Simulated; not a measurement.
Reaction (redistribution): dimethylcadmium + `C#[C][GeH2][F]` → `[CH3][Cd][F]` + `C#[C][GeH2][CH3]`

Isolated molecules relaxed with PBE0-D4/def2-TZVP; ΔE leaves out vibrations. CCSD(T)/CBS is the MP2 limit (def2-TZVPP, def2-QZVPP) plus CCSD(T) − MP2 in def2-TZVPP, frozen cores. DFT in def2-TZVPP. B3LYP here is the variant with VWN-RPA as its local correlation; programs differ in this. HSE06 is defined as in plane-wave codes. def2 core potentials past Kr. For Cd, Ge outer-core shells are correlated without core-valence functions, which leaves a few kJ/mol of doubt a bond. Scalar relativity is left out up to krypton.

| level | ΔE (kJ/mol) |
| --- | --- |
| LDA (SPW92) | -12.7 |
| revPBE-D4 | -19.9 |
| HSE06-D4 | -16.1 |
| B3LYP | -14.8 |
| r2SCANh | -16.2 |
| HSE06 | -15.2 |
| CAM-B3LYP | -14.7 |
| SCS-MP2/def2-QZVPP | -10.2 |

(1) What does CCSD(T)/CBS give? (Estimate.)

Largest T1 diagnostic among the species: 0.014.

## Answers

(1) Computed: -17.6 kJ/mol. The listed levels differ from it by 4.9, -2.3, 1.5, 2.8, 1.4, 2.4, 2.9, 7.4 kJ/mol.

From BLYP to BHLYP (50 % exact exchange), in def2-TZVPP and without D4, ΔE moves by +3.3 kJ/mol. Leaving LDA and LC-ωPBE aside and taking each functional with its dispersion term where it has one, the values, not all of them listed here, spread over 8.5 kJ/mol, from revPBE-D4 to PBE-QIDH. LDA lies +4.9 kJ/mol from PBE without D4.

CCSD(T)/CBS has its own doubt, a few kJ/mol and more with outer-core shells, so smaller differences from it don't rank the levels.

Wall times of runs on species here (6 to 10 atoms): revPBE-D4/def2-TZVPP single point (4 runs), 1 to 2 s each; PBE0-D4/def2-TZVPP single point (4 runs), 1.2 to 2.4 s each; PBE0-D4/def2-TZVP relaxation (4 runs), 8.5 to 16 s each; CCSD(T)/def2-TZVPP single point (4 runs), 62 s to 1.8 min each. They ran on 2 to 4 threads of Arm Neoverse V1 (where recorded). Some hosts were shared, so the times are rough. The program was a development build.
